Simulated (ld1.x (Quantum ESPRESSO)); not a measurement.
**PBE ultrasoft dataset for Ti (Z = 22), scalar-relativistic all-electron reference.**

* Element: titanium (Ti)
* Generator: ld1.x (Quantum ESPRESSO) 7.5
* Type: ultrasoft
* Functional: PBE
* Relativity: scalar-relativistic
* Frozen core: [Ar]
* Valence charge: 4
* Reference configuration: 3d2 4s1.75 4p0 (charge +0.25)
* Partial waves: 4s (bound): rcut 2.05, rcutus 2.65 bohr; 4s channel at -0.05 Ry: rcut 2.05, rcutus 2.65 bohr; 4p (bound, empty): rcut 2.85, rcutus 3.85 bohr; 4p channel at 3.25 Ry: rcut 2.85, rcutus 3.85 bohr; 3d (bound): rcut 0.90, rcutus 1.15 bohr; 3d channel at 1.35 Ry: rcut 0.90, rcutus 1.15 bohr
* Local potential: all-electron potential smoothed inside 2.05 bohr (lloc = -1)
* Core correction: a·sin(br)/r model core inside 1.15 bohr
* Augmentation charge: PSQ, inside the norm-conserving radii

Q: Does the generator finish with these settings?

A: No. ld1.x (Quantum ESPRESSO) 7.5 stopped with "chargeps: negative rho": the spherical valence density built from the smooth waves and the augmentation charge turned negative at some radius.

The calculation behind this lasted 0.14 s of wall time on one thread (processor not recorded).
